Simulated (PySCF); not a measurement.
Compound: C3H7BFP.
InChI=1S/C3H7BFP/c5-3-1-2-4-6/h3-4H2,6H3

The closed-shell ground state was solved at several levels (PySCF, density fitting, gas phase, non-relativistic). Isolated species at its PBE0-D3(BJ)/def2-SVP geometry, gas phase.

```tsv
level	basis functions	HOMO (eV)	LUMO (eV)	gap (eV)	dipole (D)
HF/pcSseg-1	144	-9.62	3.14	12.76	3.66
KT3/pcSseg-1	144	-5.76	-1.11	4.65	3.56
B3LYP/pcSseg-1	144	-6.71	-0.40	6.31	3.59
B97-D/pcSseg-1	144	-5.71	-0.99	4.72	3.54
PBE/pcSseg-1	144	-5.73	-1.09	4.64	3.56
LDA/pcSseg-1	144	-5.86	-1.28	4.58	3.60
KT2/pcSseg-1	144	-5.76	-1.13	4.63	3.54
OPBE/pcSseg-1	144	-5.68	-1.00	4.68	3.61
BP86/pcSseg-1	144	-5.84	-1.16	4.68	3.54
```

(1) Estimate the row for BLYP/pcSseg-1, a basis of 144 functions; the other rows only guide the guess.

(2) Over all these levels, which gives the widest orbital gap and which the narrowest?

(3) In the pcSseg-1 basis, how does the gap go with the fixed share of exact exchange?

(4) How far do the dipole and the HOMO energy spread over the levels?

## Answers

(1) HOMO -5.59 eV, LUMO -0.96 eV, gap 4.63 eV, dipole 3.52 D.

(2) HF/pcSseg-1 (Hartree–Fock, all exact exchange) has the widest, 12.76 eV, and LDA/pcSseg-1 (LDA) the narrowest, 4.58 eV. From the narrowest to the widest the HOMO moves by -3.76 eV and the LUMO by +4.42 eV.

(3) LDA (0 %) 4.58 eV; KT2 (0 %) 4.63 eV; BLYP (0 %) 4.63 eV; PBE (0 %) 4.64 eV; KT3 (0 %) 4.65 eV; OPBE (0 %) 4.68 eV; BP86 (0 %) 4.68 eV; B97-D (0 %) 4.72 eV; B3LYP (20 %) 6.31 eV; HF (100 %) 12.76 eV. Each rise in the share widens the gap here.

(4) The dipole runs from 3.52 to 3.66 D (mean 3.57 D) and the HOMO from -9.62 to -5.59 eV.

Cost: 9 timed runs behind this (inputs of 13 atoms) took 5.4 to 16 s of wall time each (median 15 s), on one thread of Arm Neoverse V2. Among them: HF/pcSseg-1 NMR shielding, 5.4 s; LDA/pcSseg-1 NMR shielding, 12 s; BLYP/pcSseg-1 NMR shielding, 15 s; BP86/pcSseg-1 NMR shielding, 15 s; KT3/pcSseg-1 NMR shielding, 15 s; KT2/pcSseg-1 NMR shielding, 16 s. The times give a sense of scale, and aren't a controlled comparison. The hosts were shared with other jobs, which can slow a run.
